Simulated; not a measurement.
iodoethane (C$_{2}$H$_{5}$I), singlet, geometry from GFN2-xTB (core potentials on I).

The input:
Input:
```yaml
crystal:
  periodic: [false, false, false]
  atoms:
    - {symbol: C, position_ang: [-2.41094010, -0.35054117, -0.19205115]}
    - {symbol: C, position_ang: [-1.08692994, -1.04181297, -0.42034898]}
    - {symbol: I, position_ang: [0.58807350, 0.22909838, 0.10107467]}
    - {symbol: H, position_ang: [-2.53385216, -0.07447565, 0.85324364]}
    - {symbol: H, position_ang: [-3.22038727, -1.02624607, -0.46726913]}
    - {symbol: H, position_ang: [-2.49297846, 0.54925970, -0.79834221]}
    - {symbol: H, position_ang: [-0.98728072, -1.93193960, 0.19535415]}
    - {symbol: H, position_ang: [-0.94617658, -1.30468766, -1.46554327]}
basis:
  gaussian:
    orbitals: def2-SV_P_.json
hamiltonian:
  xc: pbe0
```
The basis file holds def2-SV(P) in the JSON format of the Basis Set Exchange.

Q: What does this run give for the total energy, number of basis functions?

A: 
The total energy is -376.765740 Ha and the number of basis functions comes out as 64.
